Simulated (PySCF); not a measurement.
A geometry optimisation on 2-ethylthiophene (`s1cccc1CC`).

Computed with PBE0-D3(BJ)/def2-SVP geometry optimisation, gas phase (PySCF 2.14.0). Start geometry: GFN2-xTB. A driver script takes a list of jobs; this job's settings line and coordinates (Å) are shown.

Input:
```
{"job": {"xc": "PBE0", "basis": "def2-SVP", "d3": "d3bj", "grid": 2, "kind": "geom"}, "charge": 0, "multiplicity": 1}
C     -2.238187     0.390537     0.076488
C     -1.256510    -0.596249    -0.558607
C      0.156101    -0.208094    -0.284744
C      1.045045    -0.784152     0.566367
C      2.296630    -0.125678     0.600047
C      2.340856     0.947356    -0.225479
S      0.855664     1.176192    -1.063603
H     -3.262770     0.086189    -0.122953
H     -2.084860     1.386725    -0.331800
H     -2.089612     0.431298     1.153100
H     -1.428413    -0.625421    -1.637664
H     -1.429576    -1.597204    -0.157179
H      0.817935    -1.657175     1.152281
H      3.121499    -0.442070     1.213359
H      3.151783     1.625736    -0.401526
```

Give the output.

```
step   0  E = -630.93886324  max force = 0.011551
step   1  E = -630.94083859  max force = 0.002002
step   2  E = -630.94085726  max force = 0.001115
step   3  E = -630.94086203  max force = 0.000782
step   4  E = -630.94086412  max force = 0.000682
step   5  E = -630.94086729  max force = 0.000293
optimisation converged
```

Energies in Eh; «max force» is the largest Cartesian gradient component in Eh/bohr.

Give the first gradient maximum in eV/Å.

With 1 Eh/bohr = 51.422 eV/Å, 0.594 eV/Å.

Summary of the converged run: final energy -630.94087 Eh after 5 steps; dipole 0.63 D.

Where do the atoms end?

0.042 Å rms from the input after alignment:
```
atom  x, y, z in Å
C1    -2.2235    0.4612    0.1760
C2    -1.2121   -0.5067   -0.4315
C3     0.2127   -0.1304   -0.1739
C4     1.1157   -0.7266    0.6707
C5     2.3804   -0.0719    0.6989
C6     2.4224    1.0194   -0.1256
S7     0.9254    1.2510   -0.9376
H8    -3.2550    0.1395   -0.0346
H9    -2.0953    1.4757   -0.2322
H10   -2.0982    0.5252    1.2674
H11   -1.3853   -0.5876   -1.5184
H12   -1.3672   -1.5180   -0.0224
H13    0.8736   -1.6168    1.2547
H14    3.2267   -0.3987    1.3052
H15    3.2549    1.6986   -0.3050
```

Hardware: one thread of an Intel Xeon Platinum 8488C, shared host with 96 logical CPUs at a one-minute load of 61. Cost: 52 s wall, 0.71 GiB resident at most.
Labels such as C1 count atoms from 1, the log's own numbers from 0.
